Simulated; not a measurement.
A set of 12 reactions (redistribution), with CCSD(T)/CBS values in kJ/mol:

| reaction | ΔE |
| --- | --- |
| `C[SiH2]C` + `[I][GeH2][I]` → `C[SiH](C)I` + `[GeH3][I]` | -17.8 |
| `CO[Si]F` + `BSC(O)O` → `O[Si]F` + `BSC(O)OC` | -13.3 |
| `C[SiH](N)O[SiH3]` + `P[TeH]` → `C[SiH](N)[TeH]` + `[SiH3]OP` | 110.8 |
| `[SiH3][SiH2][SeH]` + `B[SiH2]C=O` → `B[SiH2][SiH2][SiH3]` + `O=C[SeH]` | 29.0 |
| `BC(B)[SiH3]` + `ClBCCl` → `BCBCl` + `BC([SiH3])Cl` | 20.0 |
| `[CH3][Sn]([F])([F])[Br]` + `BCC[SiH3]` → `[CH3][Sn]([F])([F])[SiH3]` + `BCCBr` | 108.9 |
| `C=C[SiH2]N[SiH3]` + `NC(=O)[SiH2]F` → `C=C[SiH2][SiH2]F` + `NC(=O)N[SiH3]` | 47.4 |
| `N#[C][SnH2][Cl]` + `O[SiH2][SiH2]Cl` → `O[SiH2][SnH2][Cl]` + `N#C[SiH2]Cl` | -48.4 |
| `F[SiH](F)C#C[SiH3]` + `F[SiH2][GeH3]` → `F[SiH2][SiH](F)F` + `[SiH3]C#[C][GeH3]` | 57.9 |
| `ClB(Cl)Br` + `CCB(C)F` → `CB(Cl)Br` + `CB(F)CCl` | 83.3 |
| `COB(C)N` + `[CH3][In]([OH])[Cl]` → `COB(C)O` + `[CH3][In]([NH2])[Cl]` | -12.6 |
| `N[SiH](F)CF` + `O[SiH](Cl)CCl` → `FC[SiH](F)CCl` + `N[SiH](O)Cl` | 3.8 |

Program: an electronic-structure code. Geometries: PBE0-D4/def2-TZVP. ΔE: electronic, gas phase. CBS: MP2 limit from def2 TZ/QZ plus the TZ coupled-cluster correction, frozen cores. This one scheme is used for every species. Functionals use def2-TZVPP. B3LYP here is the variant with VWN-RPA as its local correlation; programs differ in this. Elements past krypton have def2 core potentials. For Br, Ge, I, In, Se, Sn, Te outer-core shells are correlated without core-valence functions, which leaves a few kJ/mol of doubt a bond. Scalar relativity is left out up to krypton. Each species was taken in one conformer, which may not be the lowest.

(1) Give the mean, mean absolute and largest difference (level minus CCSD(T)/CBS, kJ/mol) for: PBE0-D4, ωB97M-V, B2PLYP, PBE0, B3LYP, HF/def2-TZVPP, MP2/def2-TZVPP, SCS-MP2/def2-TZVPP, CCSD/def2-TZVPP, CCSD(T)/def2-TZVPP, HF/def2-QZVPP, MP2/def2-QZVPP, MP2/CBS(def2), CCSD/CBS(def2). (An estimate is asked.)

The largest T1 diagnostic in the set is 0.016, for `B[SiH2]C=O` (customary mark 0.02).

CCSD(T)/CBS is a level of theory with its own doubt, and the functionals carry their triple-zeta basis error, so these figures describe this set and don't rank the functionals.

Results:

(1) The program gave:
```csv
level,mean,mean absolute,largest
PBE0-D4,-3.2,4.5,-19.2
ωB97M-V,-0.3,0.9,-2.5
B2PLYP,-0.3,2.4,-5.5
PBE0,-3.0,4.6,-19.7
B3LYP,-1.2,4.2,-9.3
HF/def2-TZVPP,0.9,7.1,22.4
MP2/def2-TZVPP,0.4,2.3,6.2
SCS-MP2/def2-TZVPP,0.5,2.0,5.9
CCSD/def2-TZVPP,-0.7,2.3,5.7
CCSD(T)/def2-TZVPP,-0.8,2.5,-6.2
HF/def2-QZVPP,1.4,7.2,23.1
MP2/def2-QZVPP,1.0,2.4,7.4
MP2/CBS(def2),1.2,3.1,8.1
CCSD/CBS(def2),0.1,1.1,5.9
```

Wall times of runs on species here (4 to 14 atoms): PBE0-D4/def2-TZVPP single point (48 runs), 0.85 to 13 s each on 2 to 4 threads, plus one NVIDIA H100 GPU for 2 of the runs; B97M-V/def2-TZVPP single point (36 runs), 2 to 21 s each on 2 to 4 threads; wB97M-V/def2-TZVPP single point (48 runs), 2.8 to 39 s each on 2 to 4 threads, plus one NVIDIA H100 GPU for 2 of the runs; MP2/def2-QZVPP single point (46 runs), 3.4 to 55 s each on 2 to 4 threads, plus one NVIDIA H100 GPU for 4 of the runs; CCSD(T)/def2-TZVPP single point (48 runs), 3.8 s to 11 min each on 2 to 4 threads, plus one NVIDIA H100 GPU for 6 of the runs; PBE0-D4/def2-TZVP vibrational analysis (36 runs), 13 s to 4.4 min each on 2 to 4 threads. They ran on various AMD EPYC, Arm Neoverse and Intel Xeon processors (where recorded). Some hosts and some GPUs were shared with other jobs. The program was a development build.
